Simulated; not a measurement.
Two members of one family (Cr(III)(chelate)3), computed with an electronic-structure code in the gas phase. HOMO and LUMO are taken over both spins. Binding counts from free atoms in the multiplicity of their measured ground term, without zero-point energy. Names give formal oxidation states. The structures are stationary points that may keep the symmetry of their start. Remarks come from the PBE and PBE0 runs and from stability tests at other levels; not every state was tested.

First: Cr(3-Clacac)3 (quartet, charge 0, PBE-D4/def2-SVP geometry).

```xyz
43

Cr   -0.0073   -0.0089    0.0251
O    -0.8063   -1.3847   -1.1063
C    -1.8643   -1.3170   -1.8233
C    -2.2223   -2.5581   -2.5989
C    -2.6811   -0.1566   -1.9062
Cl   -4.0934   -0.2268   -2.9579
C    -2.4495    1.0502   -1.1930
C    -3.3880    2.2201   -1.3482
O    -1.4630    1.2204   -0.3950
H    -2.2581   -2.3446   -3.6868
H    -3.2339   -2.9173   -2.3195
H    -1.4729   -3.3415   -2.3914
H    -3.0372    3.0502   -0.7099
H    -3.4310    2.5476   -2.4071
H    -4.4223    1.9351   -1.0680
O     1.4510   -1.2290    0.4660
C     2.5570   -1.4119   -0.1509
C     3.4765   -2.4566    0.4284
C     2.9318   -0.6907   -1.3163
Cl    4.4996   -1.0582   -2.0338
C     2.1389    0.3075   -1.9429
C     2.6414    1.0227   -3.1708
O     0.9811    0.6544   -1.5218
H     4.4560   -2.0114    0.6984
H     3.6898   -3.2469   -0.3194
H     3.0026   -2.8979    1.3221
H     1.8814    1.7531   -3.4994
H     3.5983    1.5412   -2.9563
H     2.8538    0.3020   -3.9862
O    -1.0211   -0.6752    1.5542
C    -1.0226   -0.2505    2.7614
C    -1.9104   -0.9938    3.7265
C    -0.2450    0.8535    3.2030
Cl   -0.3780    1.3176    4.8987
C     0.6320    1.6091    2.3804
C     1.4047    2.7699    2.9531
O     0.8198    1.3633    1.1386
H    -2.6605   -0.3110    4.1748
H    -1.3170   -1.4016    4.5698
H    -2.4184   -1.8146    3.1900
H     2.0241    3.2186    2.1558
H     0.7153    3.5302    3.3704
H     2.0484    2.4377    3.7926
```

| level | HOMO (eV) | LUMO (eV) | gap (eV) | binding per atom (eV) |
| --- | --- | --- | --- | --- |
| PBE-D4/def2-SVP | -4.69 | -3.05 | 1.64 | 4.84 |
| PBE-D4/def2-TZVP | -4.74 | -3.14 | 1.60 | 4.76 |
| r2SCAN-D4/def2-TZVP | -5.21 | -2.88 | 2.33 | 4.61 |
| PBE0-D4/def2-SVP | -6.25 | -2.02 | 4.23 | 4.69 |
| PBE0-D4/def2-TZVP | -6.30 | -2.07 | 4.24 | 4.61 |

Metal–donor distances: 6 × O 1.95 Å. Remarks: spin-contaminated (⟨S²⟩ up to 1.75) (doublet).

Second: mer-Cr(acnac)3 (quartet, charge 0, PBE-D4/def2-SVP geometry).

```tsv
atom	x (Å)	y (Å)	z (Å)
Cr1	0.0149	0.0123	-0.0206
O2	0.1603	-1.7172	-0.9516
C3	1.0694	-2.6210	-0.8369
C4	0.8056	-3.8854	-1.6243
C5	2.2405	-2.5080	-0.0647
C6	2.5992	-1.3544	0.6856
C7	3.9421	-1.3282	1.3864
N8	1.8130	-0.2945	0.7795
H9	1.6356	-4.6139	-1.5604
H10	-0.1256	-4.3628	-1.2532
H11	0.6229	-3.6273	-2.6878
H12	2.9431	-3.3520	-0.0706
H13	4.4839	-2.2866	1.2838
H14	3.8148	-1.1112	2.4680
H15	4.5804	-0.5232	0.9655
H16	2.1992	0.4890	1.3192
O17	-1.7944	0.2836	-0.7597
C18	-2.9376	-0.0356	-0.2700
C19	-4.1223	0.3138	-1.1452
C20	-3.1462	-0.6656	0.9687
C21	-2.1036	-1.0505	1.8546
C22	-2.4764	-1.7112	3.1660
N23	-0.8240	-0.8553	1.5860
H24	-5.0920	0.0576	-0.6794
H25	-4.1009	1.3986	-1.3775
H26	-4.0331	-0.2193	-2.1145
H27	-4.1796	-0.8774	1.2733
H28	-3.5684	-1.8522	3.2676
H29	-2.1260	-1.0962	4.0215
H30	-1.9864	-2.7040	3.2552
H31	-0.1860	-1.1864	2.3177
O32	-0.0178	1.7641	0.8659
C33	0.2075	2.9304	0.3618
C34	-0.0395	4.0817	1.3123
C35	0.6448	3.1846	-0.9461
C36	0.9215	2.1752	-1.9133
C37	1.3952	2.5980	-3.2886
N38	0.7721	0.8910	-1.6558
H39	0.2566	5.0591	0.8898
H40	-1.1174	4.1153	1.5781
H41	0.5122	3.9062	2.2583
H42	0.7992	4.2312	-1.2422
H43	1.5836	3.6851	-3.3502
H44	0.6324	2.3359	-4.0523
H45	2.3292	2.0627	-3.5614
H46	0.9979	0.2643	-2.4384
```

Q: What does the change do? Estimate second minus first.

A: 
```json
{"level": "PBE-D4/def2-SVP", "Δ HOMO (eV)": "0.95", "Δ LUMO (eV)": "0.80", "Δ gap (eV)": "-0.15", "Δ binding per atom (eV)": "-0.09"}
{"level": "PBE-D4/def2-TZVP", "Δ HOMO (eV)": "0.91", "Δ LUMO (eV)": "0.75", "Δ gap (eV)": "-0.16", "Δ binding per atom (eV)": "-0.08"}
{"level": "r2SCAN-D4/def2-TZVP", "Δ HOMO (eV)": "0.94", "Δ LUMO (eV)": "0.79", "Δ gap (eV)": "-0.15", "Δ binding per atom (eV)": "-0.07"}
{"level": "PBE0-D4/def2-SVP", "Δ HOMO (eV)": "0.94", "Δ LUMO (eV)": "0.83", "Δ gap (eV)": "-0.11", "Δ binding per atom (eV)": "-0.07"}
{"level": "PBE0-D4/def2-TZVP", "Δ HOMO (eV)": "0.89", "Δ LUMO (eV)": "0.75", "Δ gap (eV)": "-0.13", "Δ binding per atom (eV)": "-0.06"}
```

Metal–donor distances: 3 × O 1.96 to 1.97 Å, 3 × N 1.99 to 2.01 Å. Remarks: spin-contaminated (⟨S²⟩ up to 1.74) (doublet).

Wall-clock times with 43 to 46 atoms in the input: PBE-D4/def2-SVP single point (2 runs), 7 to 20 s each; PBE-D4/def2-TZVP single point (4 runs), 8 to 21 s each; PBE0-D4/def2-TZVP single point (2 runs), 13 to 20 s each; r2SCAN-D4/def2-TZVP single point (2 runs), 10 to 23 s each; PBE0-D4/def2-SVP single point (2 runs), 9.5 to 30 s each; PBE-D4/def2-SVP relaxation (2 runs), 22 to 35 s each. They ran on one NVIDIA H100 GPU, with 2 to 4 threads of AMD EPYC 7R13. Launch command of the longest: `dft run in.yaml --threads 2 --pin off --events-out ev --progress --plain --max-ram 32768MiB --backend cuda --devices 0, --max-vram 18GiB`. The times give a sense of scale, and aren't a controlled comparison. The hosts and some GPUs were shared, so the times are rough. The program was a development build.
